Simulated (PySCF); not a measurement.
PySCF input file for Ga(H)(Br)(NH2) (BrGaH3N), SMILES [NH2][GaH][Br], B3LYP/def2-TZVPD. Geometry: TPSSh-D3(BJ)/def2-SVP. Other conformers were not sampled.

```python
import numpy as np
from pyscf import gto, scf, dft, lo
from pyscf.data import radii
from pyscf.prop.polarizability import rks as pol

mol = gto.M(
    atom='''
    Ga    0.41400764   -0.88460055    0.00000000
    H     1.89533755   -1.33674284   -0.00000000
    Br   -0.13444177    1.35264595   -0.00000000
    N    -1.01361288   -1.98889496   -0.00000000
    H    -1.97424753   -1.65791663    0.00000001
    H    -0.95457470   -3.00306677    0.00000000
    ''',
    basis='def2-TZVPD',
    charge=0,
    spin=0,
    symmetry=True,
    max_memory=1600,
    verbose=4,
)
mf = dft.RKS(mol, xc='b3lyp').density_fit(auxbasis='def2-universal-jkfit')
mf.grids.level = 3
mf.conv_tol = 1e-10
mf.max_cycle = 100
mf.kernel()
mf.analyze()

dm = mf.make_rdm1()
dma, dmb = (dm[0], dm[1]) if dm.ndim == 3 else (dm / 2, dm / 2)
S, Zs, sl = mol.intor('int1e_ovlp'), mol.atom_charges(), mol.aoslice_by_atom()[:, 2:]
def atom_sum(d, blocks=sl):
    return np.array([d[p0:p1].sum() for p0, p1 in blocks])
pop = {'Mulliken': (atom_sum(np.diag(dma @ S)), atom_sum(np.diag(dmb @ S)))}
for name, c in (('lowdin', lo.orth_ao(mol, 'lowdin', pre_orth_ao=None)), ('meta_lowdin', lo.orth_ao(mol, 'meta_lowdin'))):
    c = S @ c
    pop[name] = (atom_sum(np.diag(c.T @ dma @ c)), atom_sum(np.diag(c.T @ dmb @ c)))
orbo = mf.mo_coeff[:, mf.mo_occ > 0]
c = S @ lo.vec_lowdin(lo.iao.iao(mol, orbo), S)
ref = lo.iao.reference_mol(mol).aoslice_by_atom()[:, 2:]
pop['IAO'] = (atom_sum(np.diag(c.T @ dma @ c), ref), atom_sum(np.diag(c.T @ dmb @ c), ref))
for name, (a, b) in pop.items():
    print(name, 'charges', (Zs - a - b).round(4), 'spin', (a - b).round(4))
PS, RS = (dma + dmb) @ S, (dma - dmb) @ S
mayer = np.array([[(PS[a:b, c:d] * PS[c:d, a:b].T + RS[a:b, c:d] * RS[c:d, a:b].T).sum() for c, d in sl] for a, b in sl])
c = S @ lo.orth_ao(mol, 'lowdin', pre_orth_ao=None)
wa, wb = c.T @ dma @ c, c.T @ dmb @ c
wiberg = np.array([[2 * (wa[a:b, e:f]**2 + wb[a:b, e:f]**2).sum() for e, f in sl] for a, b in sl])
for i in range(mol.natm):
    for j in range(i):
        if max(mayer[i, j], wiberg[i, j]) > 0.1:
            print(f'bond order {mol.atom_symbol(j)}{j + 1}-{mol.atom_symbol(i)}{i + 1}: Mayer {mayer[i, j]:.3f}, Wiberg (Lowdin) {wiberg[i, j]:.3f}')
# multipoles about the centre of nuclear charge
Zn = np.array([gto.charge(mol.atom_pure_symbol(i)) for i in range(mol.natm)])
O = Zn @ mol.atom_coords() / Zn.sum()
R = mol.atom_coords() - O
with mol.with_common_orig(O):
    r, rr = mol.intor('int1e_r'), mol.intor('int1e_rr').reshape(3, 3, mol.nao, mol.nao)
dip = (Zs @ R - np.einsum('xij,ij->x', r, dma + dmb)) * 2.541746473
q2 = np.einsum('a,ax,ay->xy', Zs, R, R) - np.einsum('xyij,ij->xy', rr, dma + dmb)
quad = (1.5 * q2 - 0.5 * np.trace(q2) * np.eye(3)) * 1.3450342
print('dipole / D', dip.round(4), 'traceless quadrupole (Buckingham) / D A', quad.round(4))
# charges fitted to the electrostatic potential on shells of 1.4 to 2.0 van der Waals radii
rv = radii.VDW[Zn]
leb = dft.LebedevGrid.MakeAngularGrid(50)[:, :3]
pts = np.vstack([p for s in (1.4, 1.6, 1.8, 2.0) for i in range(mol.natm) for p in [mol.atom_coord(i) + s * rv[i] * leb]
                 for p in [p[(np.linalg.norm(p[:, None] - mol.atom_coords(), axis=2) >= s * rv - 1e-6).all(1)]]])
A = 1 / np.linalg.norm(pts[:, None] - mol.atom_coords(), axis=2)
V = A @ Zs - np.hstack([np.einsum('gij,ij->g', mol.intor('int1e_grids', grids=p), dma + dmb) for p in np.array_split(pts, 40)])
n = mol.natm
esp = np.linalg.solve(np.block([[A.T @ A, np.ones((n, 1))], [np.ones((1, n)), np.zeros((1, 1))]]), np.r_[A.T @ V, mol.charge])[:n]
print('ESP charges', esp.round(4))
p = pol.Polarizability(mf)
p.max_cycle_cphf = 60
try:
    alpha = p.polarizability()
except RuntimeError as err:
    print('polarisability failed:', err)
```

It prints:

```
PySCF version 2.14.0

[INPUT] verbose = 4
[INPUT] num. atoms = 6
[INPUT] num. electrons = 76
[INPUT] charge = 0
[INPUT] spin (= nelec alpha-beta = 2S) = 0
[INPUT] symmetry True subgroup None
[INPUT] Mole.unit = angstrom
[INPUT] Symbol           X                Y                Z      unit          X                Y                Z       unit  Magmom
[INPUT]  1 Ga     0.414007640000  -0.884600550000   0.000000000000 AA    0.782361053078  -1.671652769140   0.000000000000 Bohr   0.0
[INPUT]  2 H      1.895337550000  -1.336742840000   0.000000000000 AA    3.581668883104  -2.526077866573   0.000000000000 Bohr   0.0
[INPUT]  3 Br    -0.134441770000   1.352645950000   0.000000000000 AA   -0.254058125002   2.556130389002   0.000000000000 Bohr   0.0
[INPUT]  4 N     -1.013612880000  -1.988894960000   0.000000000000 AA   -1.915450739532  -3.758466764928   0.000000000000 Bohr   0.0
[INPUT]  5 H     -1.974247530000  -1.657916630000   0.000000010000 AA   -3.730787133799  -3.133008368062   0.000000018897 Bohr   0.0
[INPUT]  6 H     -0.954574700000  -3.003066770000   0.000000000000 AA   -1.803884748439  -5.674973729082   0.000000000000 Bohr   0.0

nuclear repulsion = 398.100956532707
point group symmetry = Cs
symmetry origin: [1.24324095e-09 5.96755609e-09 2.48648174e-10]
symmetry axis x: [ 1.00000000e+00 -2.73471785e-09 -9.16586441e-10]
symmetry axis y: [-2.73471785e-09 -1.00000000e+00  1.27985144e-10]
symmetry axis z: [9.16586441e-10 1.27985157e-10 1.00000000e+00]
num. orbitals of irrep A' = 120
num. orbitals of irrep A" = 55
number of shells = 65
number of NR pGTOs = 303
number of NR cGTOs = 175
basis = def2-TZVPD
ecp = {}


******** <class 'pyscf.df.df_jk.DFSymAdaptedRKS'> ********
method = DFSymAdaptedRKS
initial guess = minao
damping factor = 0
level_shift factor = 0
DIIS = <class 'pyscf.scf.diis.CDIIS'>
diis_start_cycle = 1
diis_space = 8
diis_damp = 0
SCF conv_tol = 1e-10
SCF conv_tol_grad = None
SCF max_cycles = 100
direct_scf = False
XC library pyscf.dft.libxc version 7.1.2
    S. Lehtola, C. Steigemann, M. J. T. Oliveira, and M. A. L. Marques,  SoftwareX 7, 1–5 (2018)
XC functionals = b3lyp
    P. J. Stephens, F. J. Devlin, C. F. Chabalowski, and M. J. Frisch,  J. Phys. Chem. 98, 11623 (1994)
radial grids:
    Treutler-Ahlrichs [JCP 102, 346 (1995); DOI:10.1063/1.469408] (M4) radial grids

becke partition: Becke, JCP 88, 2547 (1988); DOI:10.1063/1.454033
pruning grids: <function nwchem_prune>
grids dens level: 3
symmetrized grids: True
atomic radii adjust function: <function treutler_atomic_radii_adjust>
small_rho_cutoff = 0
Freeze 0 electrons in irreps []
    76 free electrons in irreps A' A"
Set gradient conv threshold to 1e-05
Initial guess from minao.
tot grids = 84656
******** <class 'pyscf.df.df.DF'> ********
auxbasis = def2-universal-jkfit
init E= -4554.26271068893
HOMO (A") = -0.313560061627714  LUMO (A') = -0.0564809876947123  gap/eV = 6.99548
cycle= 1 E= -4555.64087969011  delta_E= -1.38  |g|= 0.964  |ddm|= 2.09
HOMO (A") = -0.189476280737747  LUMO (A") = -0.0475201947415309  gap/eV = 3.86282
cycle= 2 E= -4555.38286445643  delta_E= 0.258  |g|= 1.55  |ddm|= 1.57
HOMO (A') = -0.276767550977752  LUMO (A") = -0.0419646791659929  gap/eV = 6.38931
cycle= 3 E= -4555.73858015999  delta_E= -0.356  |g|= 0.23  |ddm|= 1.13
HOMO (A") = -0.269592953578553  LUMO (A") = -0.0403602606098854  gap/eV = 6.23774
cycle= 4 E= -4555.74956159272  delta_E= -0.011  |g|= 0.0698  |ddm|= 0.181
HOMO (A") = -0.275783635567814  LUMO (A") = -0.0437088272186639  gap/eV = 6.31508
cycle= 5 E= -4555.75021897847  delta_E= -0.000657  |g|= 0.0156  |ddm|= 0.0426
HOMO (A") = -0.274564108811776  LUMO (A") = -0.0423843834484376  gap/eV = 6.31793
cycle= 6 E= -4555.75024968313  delta_E= -3.07e-05  |g|= 0.00348  |ddm|= 0.0131
HOMO (A") = -0.274920982873593  LUMO (A") = -0.0424866983904142  gap/eV = 6.32486
cycle= 7 E= -4555.75025310004  delta_E= -3.42e-06  |g|= 0.000848  |ddm|= 0.0037
HOMO (A") = -0.275017045267427  LUMO (A") = -0.0424656803336303  gap/eV = 6.32804
cycle= 8 E= -4555.75025329755  delta_E= -1.98e-07  |g|= 0.000168  |ddm|= 0.000964
HOMO (A") = -0.275007258531874  LUMO (A") = -0.0424618674778729  gap/eV = 6.32788
cycle= 9 E= -4555.75025330407  delta_E= -6.52e-09  |g|= 5.72e-05  |ddm|= 0.000207
HOMO (A") = -0.275005523290883  LUMO (A") = -0.042466205319708  gap/eV = 6.32772
cycle= 10 E= -4555.75025330491  delta_E= -8.42e-10  |g|= 9.89e-06  |ddm|= 5.79e-05
HOMO (A") = -0.275004146133725  LUMO (A") = -0.0424650451416761  gap/eV = 6.32771
cycle= 11 E= -4555.75025330494  delta_E= -2.73e-11  |g|= 2.37e-06  |ddm|= 1.09e-05
HOMO (A") = -0.275004074565719  LUMO (A") = -0.0424653342476278  gap/eV = 6.32770
Extra cycle  E= -4555.75025330494  delta_E= -1.82e-12  |g|= 2.4e-06  |ddm|= 4.02e-06
converged SCF energy = -4555.75025330494
**** SCF Summaries ****
Total Energy =                       -4555.750253304942817
Nuclear Repulsion Energy =             398.100956532707187
One-electron Energy =                -7137.504766412201207
[...]
MO #169 (A' #114), energy= 5.02063478733707 occ= 0
MO #170 (A' #115), energy= 5.06081027246313 occ= 0
MO #171 (A' #116), energy= 5.30526654342322 occ= 0
MO #172 (A' #117), energy= 5.57627673210575 occ= 0
MO #173 (A' #118), energy= 5.75596829708429 occ= 0
MO #174 (A' #119), energy= 7.60351694328238 occ= 0
MO #175 (A' #120), energy= 32.0816647145496 occ= 0
 ** Mulliken pop on meta-lowdin orthogonal AOs  **
 ** Mulliken pop  **
pop of  0 Ga 1s           1.99997
pop of  0 Ga 2s           1.99962
pop of  0 Ga 3s           1.99695
pop of  0 Ga 4s           0.98319
pop of  0 Ga 5s           0.00714
pop of  0 Ga 6s           0.00075
pop of  0 Ga 7s           0.00072
pop of  0 Ga 2px          1.99996
pop of  0 Ga 2py          1.99996
pop of  0 Ga 2pz          1.99996
pop of  0 Ga 3px          1.99986
pop of  0 Ga 3py          1.99982
pop of  0 Ga 3pz          1.99984
pop of  0 Ga 4px          0.65731
pop of  0 Ga 4py          0.44404
pop of  0 Ga 4pz          0.34162
pop of  0 Ga 5px          0.01048
pop of  0 Ga 5py          0.01106
pop of  0 Ga 5pz          0.00100
pop of  0 Ga 6px          0.00023
pop of  0 Ga 6py          0.00025
pop of  0 Ga 6pz          0.00009
pop of  0 Ga 3dxy         1.99751
pop of  0 Ga 3dyz         1.99920
pop of  0 Ga 3dz^2        1.99743
pop of  0 Ga 3dxz         1.99916
pop of  0 Ga 3dx2-y2      1.99785
pop of  0 Ga 4dxy         0.00261
pop of  0 Ga 4dyz         0.00339
pop of  0 Ga 4dz^2        0.00096
pop of  0 Ga 4dxz         0.00253
pop of  0 Ga 4dx2-y2      0.00197
pop of  0 Ga 5dxy         0.00109
pop of  0 Ga 5dyz         0.00364
pop of  0 Ga 5dz^2        0.00060
pop of  0 Ga 5dxz         0.00304
pop of  0 Ga 5dx2-y2      0.00056
pop of  0 Ga 6dxy         0.00025
pop of  0 Ga 6dyz         0.00019
pop of  0 Ga 6dz^2        0.00018
pop of  0 Ga 6dxz         0.00027
pop of  0 Ga 6dx2-y2      0.00074
pop of  0 Ga 7dxy         0.00025
pop of  0 Ga 7dyz         0.00047
pop of  0 Ga 7dz^2        0.00012
pop of  0 Ga 7dxz         0.00053
pop of  0 Ga 7dx2-y2      0.00008
pop of  0 Ga 4f-3         0.00114
pop of  0 Ga 4f-2         0.00025
pop of  0 Ga 4f-1         0.00026
pop of  0 Ga 4f+0         0.00068
pop of  0 Ga 4f+1         0.00033
pop of  0 Ga 4f+2         0.00025
pop of  0 Ga 4f+3         0.00068
pop of  1 H 1s            1.05577
pop of  1 H 2s            0.00221
pop of  1 H 3s            0.00034
pop of  1 H 2px           0.00223
pop of  1 H 2py           0.00038
pop of  1 H 2pz           0.00022
pop of  1 H 3px           0.00032
pop of  1 H 3py           0.00069
pop of  1 H 3pz           0.00035
pop of  2 Br 1s           1.99997
pop of  2 Br 2s           1.99927
pop of  2 Br 3s           1.99893
pop of  2 Br 4s           1.89582
pop of  2 Br 5s           0.00269
pop of  2 Br 6s           0.00185
pop of  2 Br 7s           0.00074
pop of  2 Br 2px          1.99998
pop of  2 Br 2py          1.99998
pop of  2 Br 2pz          1.99998
pop of  2 Br 3px          1.99977
pop of  2 Br 3py          1.99970
pop of  2 Br 3pz          1.99976
pop of  2 Br 4px          1.91568
pop of  2 Br 4py          1.56166
pop of  2 Br 4pz          1.89160
pop of  2 Br 5px          0.00261
pop of  2 Br 5py          0.00137
pop of  2 Br 5pz          0.00102
pop of  2 Br 6px          0.00042
pop of  2 Br 6py          0.00025
pop of  2 Br 6pz          0.00017
pop of  2 Br 7px          0.00024
pop of  2 Br 7py          0.00023
pop of  2 Br 7pz          0.00030
pop of  2 Br 3dxy         1.99992
pop of  2 Br 3dyz         1.99992
pop of  2 Br 3dz^2        1.99993
pop of  2 Br 3dxz         1.99994
pop of  2 Br 3dx2-y2      1.99992
pop of  2 Br 4dxy         0.00234
pop of  2 Br 4dyz         0.00217
pop of  2 Br 4dz^2        0.00167
pop of  2 Br 4dxz         0.00021
pop of  2 Br 4dx2-y2      0.00452
pop of  2 Br 5dxy         0.00025
pop of  2 Br 5dyz         0.00011
pop of  2 Br 5dz^2        0.00015
pop of  2 Br 5dxz         0.00010
pop of  2 Br 5dx2-y2      0.00040
pop of  2 Br 6dxy         0.00019
pop of  2 Br 6dyz         0.00008
pop of  2 Br 6dz^2        0.00004
pop of  2 Br 6dxz         0.00013
pop of  2 Br 6dx2-y2      0.00010
pop of  2 Br 7dxy         0.00012
pop of  2 Br 7dyz         0.00012
pop of  2 Br 7dz^2        0.00001
pop of  2 Br 7dxz         0.00007
pop of  2 Br 7dx2-y2      0.00005
pop of  2 Br 4f-3         0.00035
pop of  2 Br 4f-2         0.00005
pop of  2 Br 4f-1         0.00021
pop of  2 Br 4f+0         0.00009
pop of  2 Br 4f+1         0.00002
pop of  2 Br 4f+2         0.00014
pop of  2 Br 4f+3         0.00032
pop of  3 N 1s            1.99991
pop of  3 N 2s            1.32623
pop of  3 N 3s            0.00124
pop of  3 N 4s            0.00197
pop of  3 N 5s            0.00072
pop of  3 N 6s            0.00011
pop of  3 N 2px           1.30274
pop of  3 N 2py           1.26717
pop of  3 N 2pz           1.71749
pop of  3 N 3px           0.00130
pop of  3 N 3py           0.00120
pop of  3 N 3pz           0.01466
pop of  3 N 4px           0.00036
pop of  3 N 4py           0.00036
pop of  3 N 4pz           0.00035
pop of  3 N 3dxy          0.00037
pop of  3 N 3dyz          0.00009
pop of  3 N 3dz^2         0.00229
pop of  3 N 3dxz          0.00009
pop of  3 N 3dx2-y2       0.00086
pop of  3 N 4dxy          0.00016
pop of  3 N 4dyz          0.00012
pop of  3 N 4dz^2         0.00021
pop of  3 N 4dxz          0.00012
pop of  3 N 4dx2-y2       0.00070
pop of  3 N 5dxy          0.00036
pop of  3 N 5dyz          0.00038
pop of  3 N 5dz^2         0.00039
pop of  3 N 5dxz          0.00040
pop of  3 N 5dx2-y2       0.00071
pop of  3 N 4f-3          0.00071
pop of  3 N 4f-2          0.00000
pop of  3 N 4f-1          0.00036
pop of  3 N 4f+0          0.00034
pop of  3 N 4f+1          0.00035
pop of  3 N 4f+2          0.00000
pop of  3 N 4f+3          0.00013
pop of  4 H 1s            0.74947
pop of  4 H 2s            0.00418
pop of  4 H 3s            0.00365
pop of  4 H 2px           0.00085
pop of  4 H 2py           0.00034
pop of  4 H 2pz           0.00450
pop of  4 H 3px           0.00015
pop of  4 H 3py           0.00090
pop of  4 H 3pz           0.00184
pop of  5 H 1s            0.75058
pop of  5 H 2s            0.00391
pop of  5 H 3s            0.00358
pop of  5 H 2px           0.00025
pop of  5 H 2py           0.00087
pop of  5 H 2pz           0.00489
pop of  5 H 3px           0.00063
pop of  5 H 3py           0.00021
pop of  5 H 3pz           0.00210
 [note: PySCF takes these on meta-Lowdin orbitals]
 ** Mulliken atomic charges  **
charge of    0Ga =      0.52801
charge of    1H =     -0.06251
charge of    2Br =     -0.28764
charge of    3N =     -0.64495
charge of    4H =      0.23413
charge of    5H =      0.23296
Dipole moment(X, Y, Z, Debye): -0.20413, -2.47131,  0.00000
Mulliken charges [ 0.4122 -0.1568 -0.3471 -0.3216  0.2112  0.202 ] spin [0. 0. 0. 0. 0. 0.]
lowdin charges [ 0.1625 -0.1117  0.122  -0.1576 -0.005  -0.0102] spin [0. 0. 0. 0. 0. 0.]
meta_lowdin charges [ 0.528  -0.0625 -0.2876 -0.645   0.2341  0.233 ] spin [0. 0. 0. 0. 0. 0.]
IAO charges [ 0.6627 -0.1311 -0.2762 -0.7988  0.272   0.2713] spin [0. 0. 0. 0. 0. 0.]
bond order Ga1-H2: Mayer 0.904, Wiberg (Lowdin) 0.880
bond order Ga1-Br3: Mayer 0.968, Wiberg (Lowdin) 1.920
bond order H2-Br3: Mayer 0.061, Wiberg (Lowdin) 0.184
bond order Ga1-N4: Mayer 1.347, Wiberg (Lowdin) 1.409
bond order H2-N4: Mayer 0.056, Wiberg (Lowdin) 0.148
bond order Br3-N4: Mayer 0.034, Wiberg (Lowdin) 0.231
bond order Ga1-H5: Mayer 0.000, Wiberg (Lowdin) 0.170
bond order N4-H5: Mayer 0.987, Wiberg (Lowdin) 1.153
bond order Ga1-H6: Mayer -0.003, Wiberg (Lowdin) 0.168
bond order N4-H6: Mayer 0.975, Wiberg (Lowdin) 1.165
bond order H5-H6: Mayer -0.007, Wiberg (Lowdin) 0.137
dipole / D [-0.2041 -2.4713  0.    ] traceless quadrupole (Buckingham) / D A [[ 0.0101  1.5451 -0.    ]
 [ 1.5451  1.8127 -0.    ]
 [-0.     -0.     -1.8228]]
ESP charges [ 0.6798 -0.144  -0.2826 -0.9814  0.3562  0.372 ]
Isotropic polarizability 61.9613715516
Polarizability anisotropy 22.9472567391
```

The calculation finished and met its thresholds.
